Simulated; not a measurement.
Species: neutral helium. Configuration: 1s1 2p1 (not the ground configuration). Method: non-relativistic Kohn-Sham, RPBE, spin-unpolarised, spherical densities, point nucleus; computed with a radial shooting solver on a logarithmic mesh with Libxc functionals.

Unscreened Slater integrals over Kohn-Sham orbitals (cm^-1). Empty in this configuration: 2s.

F0(2p,2p): 40693
F2(2p,2p): 19039
F0(2p,1s): 57246
G1(2p,1s): 4374.2
F0(2p,2s): 42152
G1(2p,2s): 26769
F0(1s,1s): 263390
F0(1s,2s): 61024
G0(1s,2s): 3879.3
F0(2s,2s): 43860

Derived for the open shells (J is the average intra-shell exchange parameter used in DFT+U). 2p: J = F2/5 = 3808 cm^-1.

Run time: the run behind this took 0.04 s (wall time) on one thread (processor not recorded).
